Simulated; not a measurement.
Reaction (ligand exchange at a B–O bond): `CCOBF` + `CC(=O)O` → `CC(=O)OBF` + `CCO`

Program: an electronic-structure code. Geometries: PBE0-D4/def2-TZVP. ΔE: electronic, gas phase. CCSD(T)/CBS is the MP2 limit (def2-TZVPP, def2-QZVPP) plus CCSD(T) − MP2 in def2-TZVPP, frozen cores. Functionals use def2-TZVPP. One conformer a species, not always the lowest.

`CCOBF`:

Z-matrix (Å, degrees):
```
C
C 1 1.508
H 1 1.092 2 110.9
H 1 1.093 2 110.1 3 -119.8
H 1 1.091 2 110.6 3 120.3
O 2 1.421 1 110.3 3 -63.4
H 2 1.093 1 110.7 3 178.4
H 2 1.095 1 110.9 3 58.6
B 6 1.338 2 121.8 1 112.9
F 9 1.326 6 117.7 2 -178.9
H 9 1.199 6 123.1 2 1.1
```

`CC(=O)O`:

```xyz
8

C    -0.950    0.121    0.073
C     0.497    0.061   -0.299
O     0.980    0.467   -1.320
O     1.234   -0.519    0.667
H    -1.327   -0.887    0.254
H    -1.069    0.683    1.001
H    -1.513    0.594   -0.727
H     2.148   -0.519    0.351
```

`CC(=O)OBF`:

Cartesian coordinates in Å:
```
C -0.862 0.439 1.331
C -0.564 0.127 -0.098
O -1.242 0.402 -1.039
O 0.610 -0.574 -0.211
B 1.341 -0.594 -1.366
F 2.342 -1.451 -1.393
H -0.052 1.036 1.754
H -0.908 -0.490 1.903
H -1.805 0.974 1.404
H 1.140 0.132 -2.286
```

`CCO`:

Z-matrix (Å, degrees):
```
C
C 1 1.513
H 1 1.092 2 110.6
H 1 1.093 2 110.8 3 120.4
H 1 1.095 2 111.1 3 -120.1
O 2 1.413 1 112.9 3 56.8
H 2 1.099 1 110.2 3 -178.8
H 2 1.093 1 110.3 3 -60.9
H 6 0.961 2 108.2 1 58.8
```

```tsv
level	ΔE (kJ/mol)	difference from CCSD(T)/CBS
PBE0-D4	44.2	3.2
ωB97X-V	42.8	1.8
B2PLYP	43.4	2.4
BLYP	44.8	3.8
r2SCAN0	43.6	2.6
CAM-B3LYP	44.2	3.2
LC-ωPBE	44.6	3.6
CCSD(T)/def2-SVP	46.3	5.3
SCS-MP2/def2-QZVPP	41.2	0.2
MP2/CBS(def2)	42.6	1.6
CCSD(T)/CBS	41.0	0
```

Largest T1 diagnostic among the species: 0.015.

Leaving LDA and LC-ωPBE aside and taking each functional with its dispersion term where it has one, the values, not all of them listed here, spread over 4.3 kJ/mol, from BHLYP-D4 to PBE-D4. LDA lies +4.1 kJ/mol from PBE without D4. In def2-TZVPP, CCSD(T) changes the Hartree–Fock value by +3.1 kJ/mol (the triples alone add +0.7 kJ/mol) and MP2 changes it by +4.6 kJ/mol. At CCSD(T), def2-SVP lies +5.3 kJ/mol from the extrapolated value and def2-TZVPP +0.2 kJ/mol.

CCSD(T)/CBS has its own doubt, a few kJ/mol and more with outer-core shells, so smaller differences from it don't rank the levels.

Wall-clock times of runs on species here (8 to 11 atoms): LC-wPBE/def2-TZVPP single point, 1.9 s on 4 threads; PBE0-D4/def2-TZVPP single point (4 runs), 1.1 to 2.2 s each on 2 to 4 threads; CCSD(T)/def2-SVP single point (4 runs), 1.3 to 5.5 s each on 2 to 4 threads; wB97X-V/def2-TZVPP single point (4 runs), 2.8 to 6.5 s each on 2 to 4 threads; PBE0-D4/def2-TZVP relaxation (4 runs), 14 to 22 s each on 2 to 4 threads; PBE0-D4/def2-TZVP vibrational analysis (4 runs), 43 s to 2 min each on 2 to 4 threads. The processor was Arm Neoverse V2 (where recorded). Some hosts were shared, so the times are rough. The program was a development build.
